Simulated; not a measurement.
[Ni(CN)4]2- (NiC₄N₄²⁻). The state is a singlet with charge -2. Geometry relaxed at PBE-D4/def2-SVPD.

```xyz
9

Ni    0.000    0.000    0.000
C     0.071   -1.011    1.578
N     0.118   -1.649    2.573
C    -0.373    1.540    1.004
N    -0.610    2.510    1.637
C    -0.068    1.012   -1.577
N    -0.110    1.650   -2.572
C     0.370   -1.540   -1.004
N     0.602   -2.512   -1.637
```

A multiply charged anion in the gas phase is held together partly by the finite basis.

(1) Estimate the harmonic wavenumbers at RKS PBE-D4/def2-SVPD (unscaled). Is this a minimum?

Answers

(1) 42, 104, 105, 105, 109, 275, 275, 319, 371, 389, 392, 397, 397, 428, 471, 506, 506, 2123, 2123, 2134, 2152 cm⁻¹. Yes, no mode is imaginary beyond noise. Zero-point energy 82.1 kJ/mol. Run time 1.9 min (4 threads of Arm Neoverse V2 on a shared host).
